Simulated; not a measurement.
One composition, many first guesses: AlI2. Multiplicity 2 throughout.

The numbers are results of PBE0/def2-TZVP with def2 ECPs, unrestricted, not measurements.

|  | start | first stationary point | final structure | point group | ΔE (kcal/mol) |
|---|---|---|---|---|---|
| A | bent 90 | minimum | same bonds, bent, 120° | C2v | 0.0 |
| B | linear | saddle of order 2 (D∞h; linear; against the end: Al–I 2.57 against 2.49 Å; sorted bond angles differing by up to 60°) | same bonds, bent, 120° | C2v | 0.0 |
| C | bent 120 | minimum | same bonds, bent, 120° | C2v | 0.0 |
| D | bent 150 | minimum | same bonds, bent, 120° | C2v | 0.0 |

A symmetric start tends to keep its symmetry and may stop on a saddle point; such points were followed down their imaginary modes. ΔE is the electronic energy of the final structure above the lowest one found. Bonds are judged by distance (1.2 times the sum of covalent radii, 1.32 for bridging hydrogen, 1.5 where pieces are held stiffly; atoms across a flat four-ring of two O, N, S or halogen bridges, and doubly bridged s-block atoms, are not joined). An optimiser finds the nearest stationary point, so a lower structure may exist.
Spin–orbit coupling is left out, which matters for heavy atoms.
